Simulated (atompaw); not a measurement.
**calcium PAW (atompaw): all-electron and pseudo phase curves**

```
Element                 : calcium (Ca)
Generator               : atompaw 4.2.0.5
Type                    : PAW
Functional              : PBEsol
Relativity              : scalar-relativistic
Frozen core             : [Ne]
Valence charge          : 10
Reference configuration : 3s2 3p6 3d0 4s1.75 4p0.25
Partial waves           : 3s (bound): rc 1.25 bohr; 4s (bound): rc 2.10 bohr; 3p (bound): rc 2.05 bohr; 4p (bound): rc 2.90 bohr; 3d (bound, empty): rc 2.90 bohr; 3d channel at 2.2 Ry: rc 2.90 bohr
Local potential         : bessel scheme, radius 2.00 bohr
Core correction         : smooth core density matched at 2.55 bohr
Augmentation charge     : sinc compensation charge, radius 2.10 bohr; PAW radius 2.90 bohr; waves and projectors: custom rrkj gramschmidtortho
```

The phase is arctan(r·u′/u) with u = r·R(r), unwrapped; energies in Ry, scanned from -5 to 5 Ry. A pole is an energy at which the radial function vanishes at the test radius. The pseudo phase is shifted by a multiple of π to meet the all-electron one at the reference energy, and phase errors are pseudo minus all-electron; the curves can meet again beyond the range given. Levels narrower than the energy grid can be missing from the lists of poles.

**Question.** For each channel, where are the poles, and over which energies does the pseudopotential scatter like the atom?

**Answer.**

```
channel  radius (bohr)  reference energy (Ry)  poles, all-electron  poles, pseudo  unbroken range about the reference energy with phases within 0.05 rad  phase error 1 Ry above the reference energy (rad)
      s           2.92                  -0.29          -3.45, 1.95    -3.45, 1.94                                                              below 4.3                                             -0.001
      p           2.92                  -0.11          -2.02, 2.73    -2.02, 2.69                                                        the whole range                                             -0.006
      d           2.92                  -0.16           0.16, 3.88     0.16, 3.95                                                        the whole range                                             -0.000
```

Phases in the s channel:

```
E (Ry)  all-electron  pseudo
 -5.00         1.401   1.401
 -4.76         1.395   1.395
 -4.52         1.388   1.388
 -4.28         1.380   1.380
 -4.04         1.368   1.368
 -3.80         1.347   1.347
 -3.56         1.212   1.212
 -3.32        -1.725  -1.725
 -3.08        -1.766  -1.766
 -2.84        -1.785  -1.785
 -2.60        -1.802  -1.802
 -2.36        -1.820  -1.820
 -2.12        -1.840  -1.840
 -1.88        -1.865  -1.865
 -1.64        -1.895  -1.895
 -1.40        -1.934  -1.934
 -1.16        -1.987  -1.987
 -0.92        -2.065  -2.065
 -0.68        -2.189  -2.189
 -0.44        -2.407  -2.408
 -0.20        -2.828  -2.829
  0.04        -3.483  -3.484
  0.28        -4.009  -4.010
  0.52        -4.288  -4.289
  0.76        -4.441  -4.442
  1.00        -4.535  -4.535
  1.24        -4.598  -4.599
  1.48        -4.646  -4.646
  1.72        -4.683  -4.684
  1.96        -4.714  -4.715
  2.20        -4.741  -4.743
  2.44        -4.766  -4.769
  2.68        -4.791  -4.794
  2.92        -4.816  -4.821
  3.16        -4.844  -4.849
  3.40        -4.874  -4.883
  3.64        -4.911  -4.923
  3.88        -4.957  -4.977
  4.12        -5.021  -5.053
  4.36        -5.115  -5.176
  4.60        -5.273  -5.404
  4.84        -5.577  -5.883
```

Cost: the atompaw run behind this took 6.5 s (wall time) on one thread (processor not recorded).
